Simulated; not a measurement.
Reaction (substitution at a C–Si bond): `C=C[SiH2]C(=O)S` + `OBO` → `C=COBO` + `O=C([SiH3])S`

Computed with an electronic-structure code on PBE0-D4/def2-TZVP structures; ΔE is electronic, products minus reactants. CCSD(T)/CBS adds triple-zeta CCSD(T) − MP2 to the extrapolated MP2 energy (def2 sets, frozen cores). This one scheme is used for every species. Functionals use def2-TZVPP. One conformer a species, not always the lowest.

```
             level  ΔE (kcal/mol)
            PBE-D4           17.1
         r2SCAN-D4           17.4
           PBE0-D4           17.9
           ωB97X-V           17.1
           ωB97M-V           18.1
               PBE           16.6
   CCSD/def2-TZVPP           18.7
CCSD(T)/def2-TZVPP           18.8
```

What does CCSD(T)/CBS give? (An estimate is asked.)

The calculation gave: +19.5 kcal/mol. The listed levels differ from it by -2.4, -2.1, -1.6, -2.4, -1.4, -2.9, -0.8, -0.7 kcal/mol.

Largest T1 diagnostic among the species: 0.017.

From PBE to PBE0 (25 % exact exchange), in def2-TZVPP and without D4, ΔE moves by +0.7 kcal/mol. The D4 term adds +0.9 kcal/mol with B3LYP and +0.5 kcal/mol with PBE0; it sums over pairs of atoms, weighted by their polarisabilities, and B3LYP, whose exchange is more repulsive, gets the larger term.

B3LYP here is the variant with VWN-RPA as its local correlation; programs differ in this.

CCSD(T)/CBS has its own doubt, a few kJ/mol and more with outer-core shells, so smaller differences from it don't rank the levels.

Wall-clock times of runs on species here (6 to 12 atoms): PBE-D4/def2-TZVPP single point (4 runs), 3 to 3.1 s each on 2 to 4 threads; PBE0-D4/def2-TZVP vibrational analysis (2 runs), 2 to 2.6 min each on 2 threads. They ran on various AMD EPYC, Arm Neoverse and Intel Xeon processors. The hosts were shared, so the times are rough. The program was a development build.
